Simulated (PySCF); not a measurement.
Species: CH7BClPSi.
Atom-mapped SMILES: `[BH2:1][CH2:2][Si@H:3]([PH2:4])[Cl:5]` (hydrogens: H6, H7 on B1; H8, H9 on C2; H10 on Si3; H11, H12 on P4)

Cartesian coordinates in Å at the PBE0-D3(BJ)/def2-SVP level; atoms count from 1:
```
atom  x, y, z in Å
B1    -1.2537   -0.7078   -0.6715
C2    -0.6864   -2.1413   -0.6155
Si3    1.0161   -2.0844    0.1931
P4     2.4109   -0.8210   -1.0471
Cl5    1.7915   -4.0112    0.1959
H6    -1.8884   -0.2554    0.2542
H7    -1.0115    0.0132   -1.6133
H8    -0.4942   -2.5891   -1.6044
H9    -1.2617   -2.8333    0.0218
H10    0.9133   -1.6598    1.6174
H11    3.4523   -0.8657   -0.0701
H12    1.8564    0.3965   -0.5374
```

Method: PBE0-D3(BJ)/def2-SVP geometry optimisation, gas phase (PySCF).

Take the most abundant isotopes and a rigid rotor. The values belong to one conformer with, in the numbering `[BH2:1][CH2:2][Si@H:3]([PH2:4])[Cl:5]`, H–B1–C2–Si3 -88° and 88°, B1–C2–Si3–P4 -62°, C2–Si3–P4–H 173° and 79°.

**Question.** Give the principal moments of inertia and the rotational constants in cm⁻¹.

**Answer.** Ia = 200.38, Ib = 273.97, Ic = 437.70 u·Å²; 505379 MHz·u·Å²/I gives 2522, 1845 and 1155 MHz, that is A = 0.08413, B = 0.06153, C = 0.03851 cm⁻¹.

**Question.** Classify the top.

**Answer.** An asymmetric top; Ray's κ = 0.009.

**Question.** What does the inertial defect say?

**Answer.** Not planar: Δ = Ic − Ia − Ib = -36.65 u·Å². For a rigid frame Δ = −2 Σ m c², so Σ m c² = 18.32 u·Å² lies off the ab plane: 8.48 from hydrogen and 9.85 from heavier atoms. The atom farthest from that plane is 1.94 Å away.

**Question.** Where do the levels up to J = 5 lie, in MHz?

**Answer.** Above 0(0,0):
J = 1: 1(0,1) 2999, 1(1,1) 3677, 1(1,0) 4367
J = 2: 2(0,2) 8674, 2(1,2) 8985, 2(1,1) 11055, 2(2,1) 13088, 2(2,0) 13411
J = 3: 3(0,3) 16675, 3(1,3) 16777, 3(1,2) 20809, 3(2,2) 22085, 3(2,1) 23406, 3(3,1) 27369, 3(3,0) 27477
J = 4: 4(0,4) 26925, 4(1,4) 26952, 4(1,3) 33212, 4(2,3) 33817, 4(2,2) 36854, 4(3,2) 39807, 4(3,1) 40448, 4(4,1) 46618, 4(4,0) 46648
J = 5: 5(0,5) 39456, 5(1,5) 39463, 5(1,4) 47890, 5(2,4) 48108, 5(2,3) 53403, 5(3,3) 55231, 5(3,2) 57147, 5(4,2) 62319, 5(4,1) 62558, 5(5,1) 70885, 5(5,0) 70892

**Question.** Predict some low-J microwave lines.

**Answer.** The dipole components are |μa| = 0.69 D, |μb| = 0.32 D, |μc| = 0.68 D. Intensities carry the squares of the components, which stand as 1.00 : 0.22 : 0.98 (a : b : c). Some lines, for components of 0.1 D or more:

| type | branch | J(Ka,Kc) | MHz | lower level (cm⁻¹) |
| --- | --- | --- | --- | --- |
| c | Q | 1(1,1) ← 1(0,1) | 677 | 0.100 |
| a | Q | 1(1,0) ← 1(1,1) | 690 | 0.123 |
| c | Q | 2(2,1) ← 2(1,1) | 2032 | 0.369 |
| b | Q | 2(1,1) ← 2(0,2) | 2381 | 0.289 |
| b | Q | 4(3,1) ← 4(2,2) | 3594 | 1.229 |
| b | Q | 2(2,1) ← 2(1,2) | 4102 | 0.300 |
| b | Q | 3(1,2) ← 3(0,3) | 4133 | 0.556 |
| a | R | 2(1,2) ← 1(1,1) | 5309 | 0.123 |
| a | R | 2(0,2) ← 1(0,1) | 5675 | 0.100 |
| c | Q | 4(4,1) ← 4(3,1) | 6169 | 1.349 |
| b | Q | 4(4,0) ← 4(3,1) | 6199 | 1.349 |
| b | Q | 4(2,3) ← 4(1,4) | 6864 | 0.899 |
| b | R | 3(1,2) ← 2(2,1) | 7721 | 0.437 |
| b | R | 3(1,3) ← 2(0,2) | 8102 | 0.289 |
| b | R | 4(2,2) ← 3(3,1) | 9485 | 0.913 |
| b | R | 2(2,0) ← 1(1,1) | 9735 | 0.123 |
| a | R | 3(2,1) ← 2(2,0) | 9994 | 0.447 |
| a | R | 4(2,2) ← 3(2,1) | 13449 | 0.781 |
| b | R | 3(3,1) ← 2(2,0) | 13958 | 0.447 |
| c | R | 3(3,0) ← 2(2,0) | 14066 | 0.447 |
| c | R | 4(1,3) ← 3(0,3) | 16537 | 0.556 |
| c | R | 4(2,3) ← 3(1,3) | 17040 | 0.560 |
| c | R | 4(3,2) ← 3(2,2) | 17722 | 0.737 |
| c | R | 4(4,1) ← 3(3,1) | 19249 | 0.913 |
| b | R | 4(2,2) ← 3(1,3) | 20078 | 0.560 |

**Question.** Estimate the classical rotational partition function at 200 K, 298.15 K and 500 K.

**Answer.** Point group C1, symmetry number σ = 1; q = (√π/σ)·√((kT/h)³/(ABC)), k/h = 20836.6 MHz/K: 206000 at 200 K, 374000 at 298.15 K, 813000 at 500 K.

No frequency check. Constants of a rigid frame at the computed geometry: no zero-point averaging, no centrifugal distortion. Quadrupole hyperfine structure (11B, 35Cl) is left out.

On Arm Neoverse V2, one thread, on a shared host, this took 60 s and 0.52 GiB of memory at its peak. That covers the optimisation of the geometry.
